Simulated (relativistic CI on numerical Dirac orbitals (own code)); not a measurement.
# Fm⁹⁹⁺: computed level list

Calculated at this level of theory: Dirac equation for one electron, model QED (radiative potential, 1s self-energy scaled to tabulated hydrogen-like ionisation energies) (own radial code, finite nucleus).

Configurations in the expansion: 1s, 2s, 2p, 3s, 3p, 3d, 4s, 4p, 4d, 4f, 5s, 5p, 5d, 5f, 5g, 6s, 6p, 6d. Levels of other configurations are missing.

The lowest level is 1s 2S_1/2, with 100 % of that term; Hund's rules for 1s give 2S with J = 1/2, in agreement.

| No. | Configuration | Term | J | E (eV) | % | Landé g | Lifetime (s) |
| --- | --- | --- | --- | --- | --- | --- | --- |
| 1 | 1s | 2S | 1/2 | 0 | 100 | 1.584 |  |
| 2 | 2p | 2P° | 1/2 | 118697 | 100 | 0.556 | 1.51e-17 |
| 3 | 2s | 2S | 1/2 | 118829 | 100 | 1.893 |  |
| 4 | 2p | 2P° | 3/2 | 125593 | 100 | 1.261 | 1.86e-17 |
| 5 | 3p | 2P° | 1/2 | 142911 | 100 | 0.619 | 5.72e-17 |
| 6 | 3s | 2S | 1/2 | 142950 | 100 | 1.956 | 5.43e-16 |
| 7 | 3d | 2D | 3/2 | 144965 | 100 | 0.766 | 1.20e-16 |
| 8 | 3p | 2P° | 3/2 | 144969 | 100 | 1.301 | 5.82e-17 |
| 9 | 3d | 2D | 5/2 | 145458 | 100 | 1.170 | 1.48e-16 |
| 10 | 4p | 2P° | 1/2 | 151069 | 100 | 0.640 | 1.41e-16 |
| 11 | 4s | 2S | 1/2 | 151084 | 100 | 1.977 | 8.78e-16 |
| 12 | 4d | 2D | 3/2 | 151921 | 100 | 0.781 | 2.70e-16 |
| 13 | 4p | 2P° | 3/2 | 151923 | 100 | 1.316 | 1.34e-16 |
| 14 | 4f | 2F° | 5/2 | 152131 | 100 | 0.839 | 6.53e-16 |
| 15 | 4d | 2D | 5/2 | 152132 | 100 | 1.183 | 3.35e-16 |
| 16 | 4f | 2F° | 7/2 | 152230 | 100 | 1.126 | 6.99e-16 |
| 17 | 5p | 2P° | 1/2 | 154716 | 100 | 0.650 | 2.81e-16 |
| 18 | 5s | 2S | 1/2 | 154724 | 100 | 1.986 | 1.47e-15 |
| 19 | 5d | 2D | 3/2 | 155145 | 100 | 0.788 | 5.11e-16 |
| 20 | 5p | 2P° | 3/2 | 155146 | 100 | 1.322 | 2.57e-16 |
| 21 | 5f | 2F° | 5/2 | 155253 | 100 | 0.846 | 1.24e-15 |
| 22 | 5d | 2D | 5/2 | 155253 | 100 | 1.189 | 6.37e-16 |
| 23 | 5g | 2G | 7/2 | 155304 | 100 | 0.878 | 2.22e-15 |
| 24 | 5f | 2F° | 7/2 | 155304 | 100 | 1.132 | 1.33e-15 |
| 25 | 5g | 2G | 9/2 | 155334 | 100 | 1.101 | 2.29e-15 |
| 26 | 6p | 2P° | 1/2 | 156646 | 100 | 0.655 | 4.94e-16 |
| 27 | 6s | 2S | 1/2 | 156651 | 100 | 1.991 | 2.35e-15 |
| 28 | 6d | 2D | 3/2 | 156891 | 100 | 0.791 | 8.69e-16 |
| 29 | 6p | 2P° | 3/2 | 156892 | 100 | 1.326 | 4.41e-16 |
| 30 | 6d | 2D | 5/2 | 156954 | 100 | 1.193 | 1.08e-15 |

Energies count from the lowest computed level; ° marks odd parity; lifetimes are radiative, by E1, M1, E2, M2 decay to levels of this space only; some are left blank where a channel outside the calculation adds to the decay or the decay crosses a small, uncertain gap.

Timing: a run of the calculation behind this took 1.8 s of wall time on one thread (processor not recorded).
